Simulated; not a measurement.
One start relaxed at several levels (unnamed code in def2-TZVP; PBE unrestricted, r2SCAN unrestricted, B3LYP (VWN5) unrestricted, PBE0 unrestricted): [Ga(Et)2]+, multiplicity 1.

```xyz
15

Ga    -0.1008    -0.0225     0.2518
C      1.6582    -0.8738     1.0459
C      1.6830    -2.3754     0.7119
H      1.6086    -0.6630     2.1385
H      2.5168    -0.3392     0.5819
H      1.6757    -2.5264    -0.3306
H      0.8520    -2.8453     1.1711
H      2.5901    -2.7948     1.1336
C     -1.8452     0.9439    -0.6518
C     -1.5553     2.3051    -1.1080
H     -2.5434     0.9256     0.1709
H     -2.1584     0.2433    -1.4303
H     -0.7565     2.3473    -1.8769
H     -1.2018     2.9270    -0.2525
H     -2.4229     2.7482    -1.5557
```
Charge +1, spin multiplicity 1.

Bonds are judged by distance (1.2 times the sum of covalent radii, 1.32 for bridging hydrogen, 1.5 where pieces are held stiffly; atoms across a flat four-ring of two O, N, S or halogen bridges, and doubly bridged s-block atoms, are not joined).

```json
[
 {"level": "PBE", "first stationary point": "very flat minimum (lowest mode 7i cm⁻¹; its symmetry is not resolved)", "lowering from it (kcal/mol)": "0.0", "final structure": "same bonds, linear", "point group": "C2", "C–C bonds (Å)": "1.537 to 1.538", "C–Ga bonds (Å)": "1.950", "C–H bonds (Å)": "1.098 to 1.103", "lowest mode (cm⁻¹)": "7i", "rough cost (core-s, shared machine)": "800"},
 {"level": "r2SCAN", "first stationary point": "very flat minimum (lowest mode 4 cm⁻¹; its symmetry is not resolved)", "lowering from it (kcal/mol)": "0.0", "final structure": "same bonds, linear", "point group": "C2", "C–C bonds (Å)": "1.536", "C–Ga bonds (Å)": "1.930", "C–H bonds (Å)": "1.091 to 1.096", "lowest mode (cm⁻¹)": "4", "rough cost (core-s, shared machine)": "1000"},
 {"level": "B3LYP (VWN5)", "first stationary point": "very flat minimum (lowest mode 5i cm⁻¹; its symmetry is not resolved)", "lowering from it (kcal/mol)": "0.0", "final structure": "same bonds, linear", "point group": "C2", "C–C bonds (Å)": "1.538", "C–Ga bonds (Å)": "1.953", "C–H bonds (Å)": "1.090 to 1.094", "lowest mode (cm⁻¹)": "5i", "rough cost (core-s, shared machine)": "1000"},
 {"level": "PBE0", "first stationary point": "very flat minimum (lowest mode 6i cm⁻¹; its symmetry is not resolved)", "lowering from it (kcal/mol)": "0.0", "final structure": "same bonds, linear", "point group": "C2", "C–C bonds (Å)": "1.530", "C–Ga bonds (Å)": "1.932", "C–H bonds (Å)": "1.091 to 1.096", "lowest mode (cm⁻¹)": "6i", "rough cost (core-s, shared machine)": "1000"}
]
```

No other multiplicity that converged ends lower. At the end point <S²> = 0.00.
